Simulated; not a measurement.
Isolated molecules relaxed with PBE0-D4/def2-TZVP; ΔE leaves out vibrations. CBS: MP2 limit from def2 TZ/QZ plus the TZ coupled-cluster correction, frozen cores. Functionals use def2-TZVPP. B3LYP here is the variant with VWN-RPA as its local correlation; programs differ in this. def2 core potentials past Kr. For Sn outer-core shells are correlated without core-valence functions, which leaves a few kJ/mol of doubt a bond. One conformer a species, not always the lowest.

`C=[CH][SnH2][CH3]` + `O[SiH2]O[Si](O)(O)O` → `[CH3][SnH2][SiH2]O` + `C=CO[Si](O)(O)O`  (redistribution)

(1) Is it downhill or uphill in electronic energy at CCSD(T)/CBS, and by how much? (Best estimate.)

(2) What do these levels give: B3LYP, HF/def2-TZVPP, MP2/def2-TZVPP, HF/def2-QZVPP, SCS-MP2/def2-QZVPP, CCSD/CBS(def2)? (Estimate.)

Largest T1 diagnostic among the species: 0.012.

Answers

(1) The program gave: Uphill: ΔE = +41.7 kcal/mol.

(2) Computed: B3LYP 36.9, HF/def2-TZVPP 42.8, MP2/def2-TZVPP 43.7, HF/def2-QZVPP 43.2, SCS-MP2/def2-QZVPP 43.7, CCSD/CBS(def2) 41.9 kcal/mol.

From PBE to PBE0 (25 % exact exchange), in def2-TZVPP and without D4, ΔE moves by +2.6 kcal/mol.

Wall-clock time of a run on species here: PBE0-D4/def2-TZVP vibrational analysis, 1.9 min. It ran on 4 threads of Intel Xeon Platinum 8581C. Shared host; development build.
